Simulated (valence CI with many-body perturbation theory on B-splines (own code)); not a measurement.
## Lr XXI: calculated level list

Calculated by configuration interaction combined with many-body perturbation theory (CI+MBPT): five valence electrons over a frozen Dirac-Fock core [Xe] 4f14 5d10, a basis of 7 s, 7 p, 7 d, 7 f, 4 g, 2 h functions for each j, with the one-electron correlation potential Σ1, the two-electron term Σ2, the three-electron term Σ3, Breit, model QED; selected CI, second order for the rest, scaled by the run's own slope (own B-spline code, finite nucleus).

No measured levels were compared; by estimate terms of the open shell hold to a few per cent of their energy, and close levels can change places. Among the levels kept, up to 1500 cm⁻¹ of a level comes from second order outside the variational space, and about a tenth of that is noise between levels of different J, which matters for small intervals.

Levels 91 to 135 of 212, with energies above the lowest level, (5f5/2^3 6s^2) J=9/2. "Leading %" is the weight of the configuration and term that name the level; weights of strongly mixed levels are sums over their largest components and can fall short. In the jj column 3d3/2^4 stands for four electrons in 3d with j = 3/2.

```csv
No.,Configuration,Term,J,E (eV),Leading %,Second component,g,Leading jj
91,5f4 6s,2K,13/2,27.266,33,22 % 5f4 6s 4K,1.019,5f5/2^3 5f7/2 6s (49 %)
92,5f4 6s,6I,15/2,27.407,33,28 % 5f4 6s 4L,1.067,5f5/2^2 5f7/2^2 6s (41 %)
93,5f2 6s2 6p,2P°,3/2,27.500,29,22 % 5f2 6s2 6p 4P°,1.381,5f7/2^2 6s^2 6p1/2 (95 %)
94,5f4 6s,4I,11/2,27.565,28,13 % 5f4 6s 4K,1.090,5f5/2^2 5f7/2^2 6s (63 %)
95,5f4 6s,6D,3/2,27.586,63,22 % 5f4 6s 4P,1.748,5f5/2^3 5f7/2 6s (79 %)
96,5f4 6s,6I,17/2,27.701,38,33 % 5f4 6s 4M,1.111,5f5/2^2 5f7/2^2 6s (56 %)
97,5f2 6s2 6p,2F°,5/2,27.872,35,29 % 5f2 6s2 6p 2D°,1.116,5f7/2^2 6s^2 6p1/2 (94 %)
98,5f4 6s,6G,11/2,27.897,33,20 % 5f4 6s 4I,1.202,5f5/2^2 5f7/2^2 6s (60 %)
99,5f4 6s,6G,9/2,27.965,32,12 % 5f4 6s 4F,1.174,5f5/2^2 5f7/2^2 6s (50 %)
100,5f4 6s,6D,7/2,28.053,24,21 % 5f4 6s 4D,1.294,5f5/2^2 5f7/2^2 6s (55 %)
101,5f4 6s,6D,5/2,28.117,44,11 % 5f4 6s 4D,1.437,5f5/2^2 5f7/2^2 6s (52 %)
102,5f4 6s,2G,7/2,28.201,22,18 % 5f4 6s 4H,1.035,5f5/2^3 5f7/2 6s (82 %)
103,5f4 6s,4H,9/2,28.227,23,12 % 5f4 6s 6F,1.150,5f5/2^2 5f7/2^2 6s (60 %)
104,5f4 6s,6G,13/2,28.460,45,28 % 5f4 6s 4H,1.235,5f5/2^2 5f7/2^2 6s (53 %)
105,5f4 6s,4G,7/2,28.546,28,27 % 5f4 6s 2G,1.061,5f5/2^2 5f7/2^2 6s (71 %)
106,5f4 6s,2D,3/2,28.631,25,20 % 5f4 6s 6F,1.026,5f5/2^2 5f7/2^2 6s (72 %)
107,5f4 6s,2D,5/2,28.682,31,20 % 5f4 6s 4G,1.071,5f5/2^2 5f7/2^2 6s (66 %)
108,5f4 6s,4P,1/2,28.792,60,17 % 5f4 6s 4D,1.786,5f5/2^2 5f7/2^2 6s (88 %)
109,5f4 6s,4I,11/2,28.846,38,13 % 5f4 6s 6F,1.098,5f5/2^2 5f7/2^2 6s (71 %)
110,5f4 6s,4I,13/2,28.867,41,23 % 5f4 6s 4L,1.039,5f5/2^2 5f7/2^2 6s (80 %)
111,5f4 6s,4F,9/2,28.997,33,17 % 5f4 6s 4H,1.145,5f5/2^2 5f7/2^2 6s (69 %)
112,5f4 6s,6D,5/2,29.301,28,16 % 5f4 6s 6S,1.469,5f5/2^2 5f7/2^2 6s (63 %)
113,5f4 6s,4M,15/2,29.321,31,24 % 5f4 6s 4I,1.024,5f5/2^2 5f7/2^2 6s (94 %)
114,5f4 6s,4M,19/2,29.428,60,33 % 5f4 6s 4L,1.094,5f5/2^2 5f7/2^2 6s (95 %)
115,5f4 6s,4F,3/2,29.515,45,23 % 5f4 6s 6G,0.513,5f5/2^2 5f7/2^2 6s (84 %)
116,5f4 6s,4G,7/2,29.535,33,28 % 5f4 6s 4H,0.942,5f5/2^2 5f7/2^2 6s (71 %)
117,5f4 6s,4F,5/2,29.575,50,17 % 5f4 6s 4G,0.966,5f5/2^2 5f7/2^2 6s (84 %)
118,5f4 6s,4H,11/2,29.607,52,15 % 5f4 6s 4I,1.108,5f5/2^2 5f7/2^2 6s (67 %)
119,5f4 6s,4L,17/2,29.723,53,34 % 5f4 6s 2L,1.066,5f5/2^2 5f7/2^2 6s (91 %)
120,5f4 6s,4G,7/2,29.874,23,22 % 5f4 6s 4H,1.062,5f5/2^3 5f7/2 6s (53 %)
121,5f4 6s,4I,13/2,29.945,50,28 % 5f4 6s 4H,1.113,5f5/2^2 5f7/2^2 6s (88 %)
122,5f4 6s,4F,9/2,30.010,24,15 % 5f4 6s 2G,1.102,5f5/2^2 5f7/2^2 6s (83 %)
123,5f4 6s,2P,1/2,30.024,41,35 % 5f4 6s 4D,0.894,5f5/2^3 5f7/2 6s (58 %)
124,5f4 6s,4L,15/2,30.084,33,26 % 5f4 6s 2L,1.015,5f5/2^2 5f7/2^2 6s (73 %)
125,5f4 6s,4K,11/2,30.093,34,18 % 5f4 6s 2I,0.959,5f5/2^3 5f7/2 6s (63 %)
126,5f4 6s,4P,3/2,30.178,32,29 % 5f4 6s 4F,1.074,5f5/2^2 5f7/2^2 6s (90 %)
127,5f4 6s,4I,9/2,30.286,19,15 % 5f4 6s 4F,0.990,5f5/2^2 5f7/2^2 6s (48 %)
128,5f4 6s,4F,3/2,30.322,38,33 % 5f4 6s 4S,1.174,5f5/2^2 5f7/2^2 6s (84 %)
129,5f4 6s,4M,17/2,30.461,46,18 % 5f4 6s 2L,1.036,5f5/2^2 5f7/2^2 6s (70 %)
130,5f4 6s,4F,7/2,30.494,39,27 % 5f4 6s 4D,1.260,5f5/2^2 5f7/2^2 6s (73 %)
131,5f4 6s,4F,5/2,30.560,35,14 % 5f4 6s 2F,1.025,5f5/2^2 5f7/2^2 6s (53 %)
132,5f4 6s,4D,1/2,30.616,35,29 % 5f4 6s 4P,0.941,5f5/2^2 5f7/2^2 6s (67 %)
133,5f3 6s 6p,6K,9/2,30.696,30,17 % 5f3 6s 6p 4I,0.859,5f5/2^3 6s 6p1/2 (55 %)
134,5f4 6s,4D,7/2,30.733,20,19 % 5f4 6s 2F,1.151,5f5/2^2 5f7/2^2 6s (73 %)
135,5f4 6s,4G,5/2,30.771,37,20 % 5f4 6s 4F,0.945,5f5/2^2 5f7/2^2 6s (84 %)
```

Where two levels of one J and parity lie close, their mixing, g and order are uncertain.

The run behind this took 30 min of wall time on one thread of Intel Xeon at 2.3 GHz. The host was shared with other jobs.
